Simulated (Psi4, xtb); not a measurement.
Internal rotation in SMILES [SiH3]CC[SiH3] (C2H10Si2). Scanned: dihedral Si1–C2–C3–Si4; all other coordinates were relaxed at GFN2-xTB. Points at φ and −φ are mirror images. Heavy atoms are numbered in the order of the SMILES [SiH3]CC[SiH3], hydrogens after them in the order of the atoms that carry them; the mirror image has the same energies with the sign of each dihedral reversed.

Levels of theory: GFN1-xTB // GFN2-xTB (xtb); PBE-D3(BJ)/def2-TZVP // GFN2-xTB (Psi4).

Energies relative to the lowest point of each profile, in kJ/mol:

| φ / ° | GFN1-xTB |
|---|---|
| -120 | 5.3 |
| -100 | 4.4 |
| -60 | 0.8 |
| -40 | 0.0 |
| -20 | 3.3 |
| 20 | 3.3 |
| 40 | 0.0 |
| 60 | 0.8 |
| 80 | 3.2 |
| 100 | 4.4 |
| 120 | 5.3 |
| 180 | 0.7 |

Estimate the PBE-D3(BJ)/def2-TZVP values at these points.

-120: 9.2; -100: 6.8; -60: 3.2; -40: 6.8; -20: 13.9; 20: 13.9; 40: 6.8; 60: 3.2; 80: 3.9; 100: 6.8; 120: 9.2; 180: 0.0 (kJ/mol).
